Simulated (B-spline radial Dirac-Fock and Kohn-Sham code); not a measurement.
# Core-hole lifetimes of Se⁵⁺

System: Se⁵⁺ in the configuration [Ar] 3d10 4s1, inside a Watson sphere of charge -5 and radius 2 Å (a model of the Madelung potential; inside it an electron's potential energy is raised by 36.0 eV).

Model: independent-particle radiative and Coulomb Auger rates from relativistic LDA hole-state orbitals, with Dirac-Fock energies. Program: a radial B-spline solver.

Partial widths are in eV. Coster-Kronig decay leaves a hole in the same principal shell; its rates are the weakest part of the model, often 1.5 to 2.5 times too large and more for N holes. Holes without an open Auger channel, or with an unreliable SCF state, are not listed.

```tsv
hole	radiative	Auger	Coster-Kronig	total	fluorescence yield	lifetime (fs)
1s	1.33	0.892	0	2.22	0.598	0.296
2s	0.0120	0.661	5.23	5.90	0.00203	0.112
2p1/2	0.0184	0.953	0	0.972	0.0190	0.677
2p3/2	0.0181	1.00	0	1.02	0.0177	0.645
3p1/2	0.000247	0	0.250	0.251	0.000985	2.63
3p3/2	0.000224	0	0.262	0.263	?	?
```

Question: What are the fluorescence yield and the lifetime of the 3p3/2 hole?

Answer: The yield is the radiative width over the total, 0.000852, and the lifetime is ħ/Γ = 2.51 fs.

Values without a named source are computed, but for edge energies of neutral atoms, which are taken from tables.
